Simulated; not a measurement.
The beryllium ion Be2+, configuration [He]. Calculated with a radial shooting solver on a logarithmic mesh with Libxc functionals: non-relativistic Kohn-Sham, revPBE, spin-polarised, spherical densities, point nucleus.

Normalised radial functions P(r) = r R(r), r in bohr:

r,1s
0.02525,0.3373
0.03184,0.4143
0.04015,0.5054
0.05063,0.6112
0.06386,0.7312
0.08053,0.8631
0.1016,1.0016
0.1281,1.1382
0.1628,1.2639
0.2053,1.3531
0.259,1.3916
0.3266,1.3621
0.4118,1.2545
0.5194,1.0717
0.655,0.8345
0.826,0.5800
1.042,0.3503
1.314,0.1772
1.657,0.0715

1s: eigenvalue -132.42 eV, 0 radial nodes, <r> = 0.417 bohr, 90 % of the charge inside 0.751 bohr.

Run time: the calculation behind this took 0.07 s of wall time on one thread (processor not recorded).
